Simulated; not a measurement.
Species: Os I. Configuration: [Xe] 4f14 5d4 6s2 7s2 (not the ground configuration).

Method: Dirac Kohn-Sham, PBE, spin-unpolarised, spherical densities, point nucleus; open shells fill j = l - 1/2 first; computed with a radial shooting solver on a logarithmic mesh with Libxc functionals.

Energy parts (eV):
part                       energy
total                  -470242.14
kinetic                 533987.53
electron-nucleus      -1177456.72
Hartree                 182486.34
exchange-correlation     -9259.29

Orbitals (lengths in bohr, moments of r in powers of bohr; r(90%) holds 90 % of the orbital's charge):
\begin{tabular}{lrrrrrr}
orbital & occ. & eigenvalue (eV) & r(90%) & <1/r> & <r^2> & small-component weight \\ \hline
1s1/2 & 2 & -73784.28 & 0.0323 & 90.52 & 0.0004333 & 8.27e-02 \\
2s1/2 & 2 & -12852.53 & 0.116 & 22.11 & 0.006582 & 1.88e-02 \\
2p1/2 & 2 & -12303.92 & 0.102 & 22.06 & 0.004684 & 1.89e-02 \\
2p3/2 & 4 & -10772.51 & 0.113 & 18.31 & 0.005880 & 1.69e-02 \\
3s1/2 & 2 & -3001.745 & 0.284 & 8.116 & 0.04288 & 6.23e-03 \\
3p1/2 & 2 & -2756.795 & 0.276 & 8.027 & 0.03926 & 6.17e-03 \\
3p3/2 & 4 & -2422.820 & 0.297 & 7.055 & 0.04577 & 5.61e-03 \\
3d3/2 & 4 & -2013.389 & 0.270 & 6.951 & 0.03533 & 5.50e-03 \\
3d5/2 & 6 & -1941.060 & 0.276 & 6.724 & 0.03711 & 5.34e-03 \\
4s1/2 & 2 & -644.7753 & 0.620 & 3.419 & 0.2106 & 2.07e-03 \\
4p1/2 & 2 & -542.0483 & 0.634 & 3.308 & 0.2163 & 1.98e-03 \\
4p3/2 & 4 & -463.6082 & 0.682 & 2.970 & 0.2505 & 1.77e-03 \\
4d3/2 & 4 & -295.2857 & 0.722 & 2.760 & 0.2697 & 1.57e-03 \\
4d5/2 & 6 & -280.7600 & 0.739 & 2.680 & 0.2823 & 1.51e-03 \\
4f5/2 & 6 & -67.7473 & 0.901 & 2.259 & 0.3750 & 1.12e-03 \\
4f7/2 & 8 & -64.9396 & 0.914 & 2.226 & 0.3864 & 1.10e-03 \\
5s1/2 & 2 & -105.4608 & 1.44 & 1.354 & 1.128 & 4.91e-04 \\
5p1/2 & 2 & -73.6162 & 1.58 & 1.229 & 1.345 & 4.14e-04 \\
5p3/2 & 4 & -61.1388 & 1.72 & 1.111 & 1.591 & 3.55e-04 \\
5d3/2 & 4 & -18.9773 & 2.44 & 0.8142 & 2.969 & 1.97e-04 \\
5d5/2 & 0 & -17.7100 & 2.51 & 0.7879 & 3.157 & 1.85e-04 \\
6s1/2 & 2 & -14.3390 & 3.70 & 0.5004 & 7.373 & 8.28e-05 \\
7s1/2 & 2 & -2.4043 & 9.43 & 0.1856 & 49.33 & 1.26e-05 \\
\end{tabular}

The highest occupied level is 7s1/2 at -2.404 eV. The configuration is held as typed, so some empty levels lie below it. Summed over all electrons, <r^2> = 147.3 bohr^2, which gives a Langevin (diamagnetic) susceptibility term of -117 x 10^-6 cm^3/mol.

Cost: the run behind this needed 0.19 s (wall time) on one thread of Arm Neoverse V2. The host was shared with other jobs.
